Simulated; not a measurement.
Pa+, configuration [Rn] 5f2 7s2 (the NIST ground configuration). All-electron calculation, scalar-relativistic Kohn-Sham, PBE, spin-polarised, spherical densities, finite nucleus; open shells are filled with parallel spins first (spin-orbit coupling, left out, can overturn this in heavy ions); Fermi nuclear charge, rms radius 5.6995 fm. Program: a radial shooting solver on a logarithmic mesh with Libxc functionals.

Local quantities along the radius. ELF = 1/(1 + alpha^2) is the electron localisation function; alpha = (tau - tau_W)/tau_unif compares the Pauli kinetic energy density with that of the uniform gas (summed over spins). tau is taken from the large components.

```
   r/bohr * ELF (the largest magnitude, 1, reaches the edge; | marks zero)
0.0006463 |                                                      *
0.0008829 |                                                      *
 0.001216 |                                                      *
 0.001674 |                                                      *
 0.002288 |                                                      *
  0.00315 |                                                      *
 0.004338 |                                                      *
 0.005927 |                                                     *
 0.008162 |                                                   *
  0.01115 |                                          *
  0.01536 |                        *
  0.02115 |                  *
  0.02889 |                              *
  0.03978 |                                        *
  0.05435 |                                 *
  0.07485 |                  *
   0.1031 |                               *
   0.1408 |                                     *
   0.1939 |                 *
   0.2671 |                               *
   0.3648 |                                     *
   0.5024 |                 *
   0.6864 |                               *
   0.9453 |                             *
    1.302 |                     *
    1.778 |                               *
    2.449 |                 *
    3.373 |             *
    4.608 |                                         *
    6.345 |                                                 *
    8.669 |                                     *
```

On this mesh the ELF has minima near r = 0.021, 0.075, 0.19, 0.50, 1.3, 2.9 bohr, which separate the shells, and maxima near 0.040 (0.74), 0.12 (0.70), 0.31 (0.71), 0.81 (0.65), 1.8 (0.59), 6.3 (0.91).

The run behind this took 0.31 s (wall time) on one thread (processor not recorded).
